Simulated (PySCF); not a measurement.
Someone meant to run PySCF with PBE0/6-31G* on CH₅GaN (SMILES [CH3][Ga+][NH2]), charge +1, singlet, at a GFN2-xTB geometry (such geometries of metal compounds can be far from the true shape).

Here is a job for PySCF.
```python
from pyscf import gto, scf, dft

mol = gto.Mole()
mol.atom = '''
    Ga   -0.02078167   -0.04139309    0.01871991
    C    -0.32965711    1.59034736   -1.18372534
    H    -1.18371196    2.14260301   -0.78054048
    H    -0.53325475    1.22375778   -2.19427313
    H     0.58532729    2.19041600   -1.15293618
    N     0.45638313   -1.42157676    1.12474740
    H     0.54897475   -2.36245116    0.73536416
    H     0.01015732   -1.50218645    2.04118885
'''
mol.basis = '6-31g*'
mol.charge = 1
mol.verbose = 4
mol.build()

mf = dft.RKS(mol)
mf.xc = 'pbe0'
mf.kernel
print('E =', mf.e_tot)
```

Output, abridged:

```
PySCF version 2.14.0

[INPUT] verbose = 4
[INPUT] num. atoms = 8
[INPUT] num. electrons = 48
[INPUT] charge = 1
[INPUT] spin (= nelec alpha-beta = 2S) = 0
[INPUT] symmetry False subgroup None
[INPUT] Mole.unit = angstrom
[INPUT] Symbol           X                Y                Z      unit          X                Y                Z       unit  Magmom
[INPUT]  1 Ga    -0.020781670000  -0.041393090000   0.018719910000 AA   -0.039271664711  -0.078221603549   0.035375502977 Bohr   0.0
[INPUT]  2 C     -0.329657110000   1.590347360000  -1.183725340000 AA   -0.622961652916   3.005320953325  -2.236916699308 Bohr   0.0
[INPUT]  3 H     -1.183711960000   2.142603010000  -0.780540480000 AA   -2.236891414772   4.048932882569  -1.475007736337 Bohr   0.0
[INPUT]  4 H     -0.533254750000   1.223757780000  -2.194273130000 AA   -1.007705432123   2.312567047006  -4.146575258192 Bohr   0.0
[INPUT]  5 H      0.585327290000   2.190416000000  -1.152936180000 AA    1.106108271334   4.139286338865  -2.178733619302 Bohr   0.0
[INPUT]  6 N      0.456383130000  -1.421576760000   1.124747400000 AA    0.862439123572  -2.686390741447   2.125464545317 Bohr   0.0
[INPUT]  7 H      0.548974750000  -2.362451160000   0.735364160000 AA    1.037411926802  -4.464385675061   1.389636864221 Bohr   0.0
[INPUT]  8 H      0.010157320000  -1.502186450000   2.041188850000 AA    0.019194552960  -2.838720978533   3.857287895016 Bohr   0.0

nuclear repulsion = 170.297941275163
number of shells = 34
number of NR pGTOs = 169
number of NR cGTOs = 70
basis = 6-31g*
ecp = {}
E = 0
```

Task: Find the mistake and give the fix.

Result: mf.kernel was named but not called. No SCF is run; the script ends without an error and prints an energy of 0. Mend: mf.kernel().
```diff
 mf.xc = 'pbe0'
-mf.kernel
-print('E =', mf.e_tot)
+mf.kernel()
```
The mended run converges to -2019.81131 Eh.
